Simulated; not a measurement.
Reaction 8 R1 + R2 → P1 + 6 P2, each structure at its B3LYP-D3(BJ)/def2-TZVP stationary point, reached from a drawn start (curvature not checked).
R1: H atom, charge 0, multiplicity 2.
P1: H2S (SMILES S), charge 0, multiplicity 1.
P2, HF (SMILES F) (charge 0, multiplicity 1):
| atom | x (Å) | y (Å) | z (Å) |
|---|---|---|---|
| F | 0.0000 | 0.0000 | 0.4622 |
| H | 0.0000 | 0.0000 | -0.4622 |
R2: F6S (SMILES F[S](F)(F)(F)(F)F), charge 0, multiplicity 1.

P less R. No zero-point or thermal terms.

Correlated levels freeze the cores.

Run with Gaussian orbitals. All values are computed, each at the level named.

**Question.** Estimate the reaction energy that MP2/cc-pV(Q+d)Z returns for this input.

**Answer.** -529.1 kcal/mol

**Question.** Give the reaction energy at the level PBE0/def2-TZVPP.

**Answer.** -524.8 kcal/mol

**Question.** Give the reaction energy at the level CCSD/cc-pV(T+d)Z.

**Answer.** -553.3 kcal/mol
